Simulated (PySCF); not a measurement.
## Highest orbital energy against ionisation energy along the halogens

Calculated with PySCF 2.14, no spin-orbit coupling. Each cell gives −ε(HOMO) / ΔSCF in eV; NIST values include spin-orbit coupling, (s) semi-empirical, (t) theoretical.

```json
{"species": "F²⁺ (aug-cc-pVQZ with one added diffuse shell each of s, p, d, f, g type, non-relativistic)", "UHF": "63.885 / 62.257", "LDA": "51.611 / 63.184", "PBE": "51.566 / 62.850", "PBE0": "54.819 / 62.929", "r2SCAN": "52.815 / 63.172", "NIST (lowest levels)": "62.708 (s)"}
{"species": "Cl²⁺ (aug-cc-pV(Q+d)Z with one added diffuse shell each of s, p, d, f, g type, non-relativistic)", "UHF": "39.700 / 38.963", "LDA": "33.050 / 39.676", "PBE": "33.102 / 39.584", "PBE0": "34.960 / 39.666", "r2SCAN": "33.778 / 39.847", "NIST (lowest levels)": "39.8 ± 0.11 (s)"}
{"species": "Br²⁺ (aug-cc-pVQZ-PP with one added diffuse shell each of s, p, d, f, g type with ECP10MDF, ECP)", "UHF": "35.194 / 34.633", "LDA": "29.369 / 35.182", "PBE": "29.346 / 35.012", "PBE0": "31.017 / 35.147", "r2SCAN": "29.992 / 35.389", "NIST (lowest levels)": "34.871 ± 0.019"}
{"species": "I²⁺ (aug-cc-pVQZ-PP with one added diffuse shell each of s, p, d, f, g type with ECP28MDF, ECP)", "UHF": "30.313 / 29.853", "LDA": "25.536 / 30.477", "PBE": "25.464 / 30.273", "PBE0": "26.889 / 30.391", "r2SCAN": "25.998 / 30.566", "NIST (lowest levels)": "29.57 ± 0.025"}
{"species": "At²⁺ (aug-cc-pVQZ-PP with one added diffuse shell each of s, p, d, f, g type with ECP60MDF, ECP)", "UHF": "28.652 / 28.231", "LDA": "24.170 / 28.842", "PBE": "24.072 / 28.619", "PBE0": "25.423 / 28.737", "r2SCAN": "24.579 / 28.879", "NIST (lowest levels)": "26.58 ± 0.05 (s)"}
```

Problem. How far is −ε(HOMO) from ΔSCF on average for each method, and why?

Solution. UHF 0.76 eV; LDA -6.73 eV; PBE -6.56 eV; PBE0 -4.75 eV; r2SCAN -6.14 eV. Hartree-Fock orbital energies lack relaxation and so exceed the ΔSCF value; semilocal functionals have convex E(N) from self-interaction, so their HOMO lies far too high; exact exchange moves hybrids part of the way back.

Time and hardware: 5 of the runs behind this (PySCF) needed 0.88 to 3.6 s of wall time each (median 1.9 s), on one thread of Arm Neoverse V2. The hosts were shared, so the times are rough. Work shared with other runs, such as the integrals, isn't counted.
